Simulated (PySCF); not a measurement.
Isomers of [C8H20P]+.

All values: PBE0/pcSseg-1 (PySCF) at PBE0-D3(BJ)/def2-SVP geometries, gas phase, one conformer each.

Question: Rank by HOMO energy, highest first.
A. `[CH3:1][CH2:2][P+:3]([CH2:4][CH3:5])([CH2:6][CH3:7])[CH2:8][CH3:9]` (charge +1) with C1–C2–P3–C4 -179°, C2–P3–C4–C5 179°, C2–P3–C6–C7 61°, C2–P3–C8–C9 -59°
B. `[CH3:1][CH2:2][CH2:3][CH2:4][P@@H+:5]([CH3:6])[CH2:7][CH2:8][CH3:9]` (charge +1) with C1–C2–C3–C4 -175°, C2–C3–C4–P5 -59°, C3–C4–P5–C6 -174°, C4–P5–C7–C8 -173°, P5–C7–C8–C9 -60°
C. `[CH3:1][CH2:2][CH2:3][P@H+:4]([CH3:5])[C:6]([CH3:7])([CH3:8])[CH3:9]` (charge +1) with C1–C2–C3–P4 -60°, C2–C3–P4–C5 -48°

Answer: B (-12.76 eV), C (-13.13 eV), A (-13.45 eV).

Question: Rank by HOMO–LUMO gap, highest first.
A. `[CH3:1][CH2:2][P+:3]([CH2:4][CH3:5])([CH2:6][CH3:7])[CH2:8][CH3:9]` (charge +1) with C1–C2–P3–C4 -179°, C2–P3–C4–C5 179°, C2–P3–C6–C7 61°, C2–P3–C8–C9 -59°
B. `[CH3:1][CH2:2][CH2:3][CH2:4][P@@H+:5]([CH3:6])[CH2:7][CH2:8][CH3:9]` (charge +1) with C1–C2–C3–C4 -175°, C2–C3–C4–P5 -59°, C3–C4–P5–C6 -174°, C4–P5–C7–C8 -173°, P5–C7–C8–C9 -60°
C. `[CH3:1][CH2:2][CH2:3][P@H+:4]([CH3:5])[C:6]([CH3:7])([CH3:8])[CH3:9]` (charge +1) with C1–C2–C3–P4 -60°, C2–C3–P4–C5 -48°
D. `[CH3:1][CH2:2][P+:3]([CH3:4])([CH2:5][CH3:6])[CH:7]([CH3:8])[CH3:9]` (charge +1) with C1–C2–P3–C4 65°, C2–P3–C5–C6 -62°, C2–P3–C7–C8 -60°
E. `[CH3:1][CH2:2][CH2:3][CH2:4][PH2+:5][C:6]([CH3:7])([CH3:8])[CH3:9]` (charge +1) with C1–C2–C3–C4 174°, C2–C3–C4–P5 59°, C3–C4–P5–C6 167°

Answer: A (10.34 eV), D (10.19 eV), C (9.53 eV), B (9.15 eV), E (8.70 eV).

All values together:

```json
{"SMILES": "CC[P+](C)(CC)C(C)C", "HOMO (eV)": "-13.20", "LUMO (eV)": "-3.01", "lowest IAO charge (e)": "-0.637 (C)", "highest IAO charge (e)": "+1.189 (P)", "lowest Hirshfeld charge (e)": "-0.127 (C)", "highest Hirshfeld charge (e)": "+0.467 (P)"}
{"SMILES": "CCCC[P@@H+](C)CCC", "HOMO (eV)": "-12.76", "LUMO (eV)": "-3.61", "lowest IAO charge (e)": "-0.635 (C)", "highest IAO charge (e)": "+1.061 (P)", "lowest Hirshfeld charge (e)": "-0.120 (C)", "highest Hirshfeld charge (e)": "+0.465 (P)"}
{"SMILES": "CC[P+](CC)(CC)CC", "HOMO (eV)": "-13.45", "LUMO (eV)": "-3.11", "lowest IAO charge (e)": "-0.460 (C)", "highest IAO charge (e)": "+1.192 (P)", "lowest Hirshfeld charge (e)": "-0.097 (C)", "highest Hirshfeld charge (e)": "+0.466 (P)"}
{"SMILES": "CCCC[PH2+]C(C)(C)C", "HOMO (eV)": "-12.76", "LUMO (eV)": "-4.06", "lowest IAO charge (e)": "-0.450 (C)", "highest IAO charge (e)": "+0.873 (P)", "lowest Hirshfeld charge (e)": "-0.103 (C)", "highest Hirshfeld charge (e)": "+0.446 (P)"}
{"SMILES": "CCC[P@H+](C)C(C)(C)C", "HOMO (eV)": "-13.13", "LUMO (eV)": "-3.60", "lowest IAO charge (e)": "-0.632 (C)", "highest IAO charge (e)": "+1.033 (P)", "lowest Hirshfeld charge (e)": "-0.122 (C)", "highest Hirshfeld charge (e)": "+0.454 (P)"}
```

Conformers: `[CH3:1][CH2:2][P+:3]([CH3:4])([CH2:5][CH3:6])[CH:7]([CH3:8])[CH3:9]` (charge +1) with C1–C2–P3–C4 65°, C2–P3–C5–C6 -62°, C2–P3–C7–C8 -60°; `[CH3:1][CH2:2][CH2:3][CH2:4][P@@H+:5]([CH3:6])[CH2:7][CH2:8][CH3:9]` (charge +1) with C1–C2–C3–C4 -175°, C2–C3–C4–P5 -59°, C3–C4–P5–C6 -174°, C4–P5–C7–C8 -173°, P5–C7–C8–C9 -60°; `[CH3:1][CH2:2][P+:3]([CH2:4][CH3:5])([CH2:6][CH3:7])[CH2:8][CH3:9]` (charge +1) with C1–C2–P3–C4 -179°, C2–P3–C4–C5 179°, C2–P3–C6–C7 61°, C2–P3–C8–C9 -59°; `[CH3:1][CH2:2][CH2:3][CH2:4][PH2+:5][C:6]([CH3:7])([CH3:8])[CH3:9]` (charge +1) with C1–C2–C3–C4 174°, C2–C3–C4–P5 59°, C3–C4–P5–C6 167°; `[CH3:1][CH2:2][CH2:3][P@H+:4]([CH3:5])[C:6]([CH3:7])([CH3:8])[CH3:9]` (charge +1) with C1–C2–C3–P4 -60°, C2–C3–P4–C5 -48°.

Time and hardware: 5 timed runs behind this (PBE0/pcSseg-1 NMR shielding; inputs of 29 atoms) took 55 s to 2.1 min of wall time each (median 68 s), on one thread of various AMD EPYC and Arm Neoverse processors. The hosts were shared with other jobs.
